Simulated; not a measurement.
All-electron atom: Xe II in [Kr] 4d10 5s2 5p5 (the NIST ground configuration). All-electron calculation, Dirac Kohn-Sham, LDA (Slater exchange, Perdew-Zunger correlation), spin-unpolarised, spherical densities, point nucleus; open shells fill j = l - 1/2 first. Program: a radial shooting solver on a logarithmic mesh with Libxc functionals.

Unscreened Slater integrals over Kohn-Sham orbitals (cm^-1). Large and small components are both included. Empty in this configuration: 6s1/2.

F0(5p3/2,5p3/2): 89219
F2(5p3/2,5p3/2): 47722
F0(5p3/2,5p1/2): 91156
G2(5p3/2,5p1/2): 48518
F0(5p3/2,5s1/2): 97222
G1(5p3/2,5s1/2): 63157
F0(5p3/2,4d5/2): 112510
F2(5p3/2,4d5/2): 30312
G1(5p3/2,4d5/2): 9020.3
G3(5p3/2,4d5/2): 8481.9
F0(5p3/2,6s1/2): 50605
G1(5p3/2,6s1/2): 5027.2
F0(5p1/2,5p1/2): 93262
F0(5p1/2,5s1/2): 99899
G1(5p1/2,5s1/2): 67097
F0(5p1/2,4d5/2): 117040
G3(5p1/2,4d5/2): 9725.8
F0(5p1/2,6s1/2): 50897
G1(5p1/2,6s1/2): 4413.6
F0(5s1/2,5s1/2): 108510
F0(5s1/2,4d5/2): 132980
G2(5s1/2,4d5/2): 16019
F0(5s1/2,6s1/2): 51801
G0(5s1/2,6s1/2): 2499.6
F0(4d5/2,4d5/2): 224620
F2(4d5/2,4d5/2): 113660
F4(4d5/2,4d5/2): 75515
F0(4d5/2,6s1/2): 54633
G2(4d5/2,6s1/2): 1686.1
F0(6s1/2,6s1/2): 41093

The run behind this took 0.21 s (wall time) on one thread (processor not recorded).
